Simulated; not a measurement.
Molecule: ReO$_{2}$Cl (charge 0, triplet). SMILES: [O]=[Re](=[O])[Cl]
Geometry: optimised at B3LYP-D3(BJ)/def2-TZVP.

Wanted: vertical electron affinity (to the doublet state of charge -1; a negative value means that the extra electron is unbound and the number depends on the basis; each state is the SCF solution reached for its spin; for the triplet the Hartree-Fock reference is unstable and T1 is 0.034), in eV. Frozen core in correlated methods unless marked; unrestricted references for open shells; no spin-orbit coupling. Frozen are the shells of the preceding noble gas and the d and f shells that filled before the atom's block. In def2 rows, elements after Kr have scalar-relativistic effective core potentials. Anions need diffuse functions: plain sets have none, and the def2-D sets add few, on some elements no p functions. CBS marks a two-point X^-3 extrapolation of the correlation energy; Hartree-Fock from the larger set.

```csv
level,program,vertical electron affinity (eV)
r2SCAN/def2-TZVPD,unnamed code,[?]
B3LYP/def2-TZVPD,unnamed code,[?]
wB97X/def2-TZVPD,unnamed code,3.05
B2PLYP/def2-TZVPD,unnamed code,2.68
"RI-MP2/CBS(def2-TZVPPD,def2-QZVPPD)",unnamed code,3.80
CCSD/def2-SVPD,unnamed code,2.78
```

Problem. Complete the blanks.

Solution. 
- r2SCAN/def2-TZVPD, vertical electron affinity (eV): 2.64
- B3LYP/def2-TZVPD, vertical electron affinity (eV): 2.93
